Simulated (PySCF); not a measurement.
**Electron correlation in Pu³⁺ (plutonium, charge +3)**

[Rn] 5f5, one real determinant. All numbers are calculated (PySCF 2.14, scalar relativity by spin-free X2C-1e, in cc-pVDZ-X2C). Frozen: [Kr] 4d10 4f14; 31 electrons correlated.

MP2 pair energies summed by pair of shells (mhartree):

| pair | energy | share (%) |
| --- | --- | --- |
| 5d-5d | -132.71 | 17.4 |
| 5f-6p | -129.09 | 16.9 |
| 5d-5f | -107.91 | 14.1 |
| 5d-6p | -107.54 | 14.1 |
| 6p-6p | -101.24 | 13.2 |
| 5f-5f | -41.70 | 5.5 |
| 5p-5d | -28.22 | 3.7 |
| 5d-6s | -27.30 | 3.6 |
| 6s-6p | -26.36 | 3.4 |
| 5f-6s | -19.27 | 2.5 |
| 5p-5f | -9.47 | 1.2 |
| 5p-5p | -8.77 | 1.1 |
| 5p-6p | -6.91 | 0.9 |
| 5s-5d | -4.52 | 0.6 |
| 5p-6s | -4.22 | 0.6 |
| 6s-6s | -4.21 | 0.6 |
| 5s-5p | -2.42 | 0.3 |
| 5s-5f | -1.26 | 0.2 |
| 5s-6p | -0.69 | 0.1 |
| 5s-5s | -0.54 | 0.1 |
| 5s-6s | -0.21 | 0.0 |

Total MP2 correlation energy: -764.55 mhartree.

Same-spin part -302.27 and opposite-spin part -462.28 mhartree; SCS-MP2 scales them by 1/3 and 6/5 to -655.49 mhartree.

The reference is one real determinant that mixes LS terms of this configuration.

This basis was not built for core-valence correlation, so the inner-shell part is incomplete.
